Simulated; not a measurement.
CH5FGeTeZn (`[CH3][Zn][Te][GeH2][F]`), charge 0, multiplicity 1.

**Question.** Give a relaxed structure at PBE0-D4/def2-TZVP. (Estimate.)

**Answer.** The program gave:
Z-matrix (Å, degrees):
```
C
Zn 1 1.945
H 1 1.092 2 109.2
H 1 1.092 2 111.0 3 120.0
H 1 1.092 2 110.5 3 -119.5
Te 2 2.541 1 168.7 3 -166.6
Ge 6 2.513 2 78.6 1 179.8
F 7 1.788 6 100.4 2 -0.0
H 7 1.537 6 116.8 2 -111.7
H 7 1.537 6 116.9 2 111.7
```
This is one stationary point; other conformers may exist.

Wall-clock time of a run on this molecule: PBE0-D4/def2-TZVP vibrational analysis, 82 s. It ran on one NVIDIA H100 GPU, with 2 threads of AMD EPYC 7R13. Shared host and GPU; development build.
